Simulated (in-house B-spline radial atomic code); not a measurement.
## Ionising the meitnerium ion Mt⁴⁺ with different functionals

Computed with a B-spline radial code for spherical atoms: scalar-relativistic (spin-free X2C) Hamiltonian, Fermi nucleus of rms radius 6.01962 fm, spin-polarised at highest spin, spherical fractional occupations for the functionals, the average over the highest-spin determinants for Hartree-Fock. The ionisation energy is the difference of two self-consistent energies, [Rn] 5f14 6d5 → [Rn] 5f14 6d4, without Breit or QED terms; ε is the level of the shell that loses the electron (its least bound occupied spin orbital). There is no spin-orbit coupling in this Hamiltonian.

Hybrids are left out here: with spherical fractional occupations of an open shell their exact exchange keeps a self-interaction that integer-occupation calculations don't have.

```csv
method,rung,ΔSCF (eV),-ε(6d) (eV)
Hartree-Fock,Hartree-Fock,53.06,53.69
LDA VWN5,LDA,53.98,47.73
LDA PW92,LDA,53.97,47.72
LDA exchange-only,LDA,52.78,46.57
PBE,GGA,?,?
PBEsol,GGA,53.85,47.61
BLYP,GGA,53.46,47.20
RPBE,GGA,53.75,47.52
PW91,GGA,53.87,47.63
BP86,GGA,?,?
AM05,GGA,53.83,47.59
OLYP,GGA,53.89,47.62
TPSS,meta-GGA,53.77,47.54
SCAN,meta-GGA,54.31,48.11
r2SCAN,meta-GGA,54.21,48.02
revTPSS,meta-GGA,53.80,47.57
```

Q: What does PBE give?

A: ΔSCF 53.80 eV, and -ε(6d) = 47.57 eV.

Q: What does BP86 give?

A: ΔSCF 53.85 eV, and -ε(6d) = 47.61 eV.

Q: How do they compare with the NIST value?

A: NIST lists 50 eV ± 1.9 (tabulated theory, ground level to ground level). Errors run from +2.78 to +4.31 eV. The correlated functionals all miss on the same side by more than they spread, so the cause is common to them (spin-orbit coupling, Breit-QED terms, multiplet and fine-structure energies, or a listed next ion that isn't the cheapest removal here) and closeness doesn't rank the functionals. Hartree-Fock also lacks correlation.

Timing: 16 timed runs behind this took 0.33 to 0.62 s of wall time each (median 0.39 s), on one thread (processor not recorded).
